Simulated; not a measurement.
`C[O][Zr]([NH2])([F])[I]` + H₂O → `C[O][Zr]([NH2])([OH])[F]` + HI  (formal hydrolysis of a Zr–I bond)

Computed with an electronic-structure code on PBE0-D4/def2-TZVP structures; ΔE is electronic, products minus reactants. CCSD(T)/CBS adds triple-zeta CCSD(T) − MP2 to the extrapolated MP2 energy (def2 sets, frozen cores). This one scheme is used for every species. DFT in def2-TZVPP. B3LYP here is the variant with VWN-RPA as its local correlation; programs differ in this. def2 core potentials past Kr. For I, Zr outer-core shells are correlated without core-valence functions, which leaves a few kJ/mol of doubt a bond. One conformer a species, not always the lowest.

| level | ΔE (eV) |
| --- | --- |
| PBE-D4 | 0.41 |
| B3LYP-D4 | 0.35 |
| ωB97M-V | 0.36 |
| B2PLYP | 0.38 |
| PBE | 0.37 |
| B3LYP | 0.30 |
| MP2/def2-TZVPP | 0.53 |
| CCSD(T)/def2-TZVPP | 0.42 |

Problem. What does CCSD(T)/CBS give? (Estimate.)

Solution. The calculation gave: +0.45 eV. The listed levels differ from it by -0.04, -0.10, -0.09, -0.07, -0.08, -0.15, 0.08, -0.03 eV.

Largest T1 diagnostic among the species: 0.016.

From PBE to PBE0 (25 % exact exchange), in def2-TZVPP and without D4, ΔE moves by +0.06 eV. The D4 term adds +0.05 eV with B3LYP and +0.03 eV with PBE0; it sums over pairs of atoms, weighted by their polarisabilities, and B3LYP, whose exchange is more repulsive, gets the larger term.

CCSD(T)/CBS has its own doubt, a few kJ/mol and more with outer-core shells, so smaller differences from it don't rank the levels.

Wall times of runs on species here (2 to 12 atoms): B97M-V/def2-TZVPP single point (3 runs), 0.55 to 20 s each on 2 threads; PBE0-D4/def2-TZVP relaxation (4 runs), 0.8 s to 2.6 min each on 2 threads, plus one NVIDIA H100 GPU for 2 of the runs. The processor was AMD EPYC 7R13 (where recorded). Some hosts and some GPUs were shared with other jobs. The program was a development build.
